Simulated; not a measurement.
Results at the PBE0-D4/def2-TZVP geometry: HOMO–LUMO gap (PBE/def2-TZVPP) 7.41 eV; LUMO energy (ωB97M-V/def2-TZVPP) 2.54 eV; HOMO energy (PBE/def2-TZVPP) -7.30 eV.

Each molecule was computed in one conformer, which needn't be the lowest.

Problem. Which molecule gave them?
A. `CO[Si](S)(Cl)OC`
B. `CO[SiH](Cl)I`
C. `C=C[Si](N)(F)OC`
D. `CC(C)O[SiH](F)Cl`

Solution. D. The others give `C=C[Si](N)(F)OC`: 4.72, 1.70, -6.14; `CO[SiH](Cl)I`: 5.30, 1.31, -6.73; `CO[Si](S)(Cl)OC`: 5.79, 2.15, -6.49.

Wall-clock time of a run on species here: PBE0-D4/def2-TZVP vibrational analysis, 4.9 min. It ran on 4 threads (processor not recorded). Development build of the program.
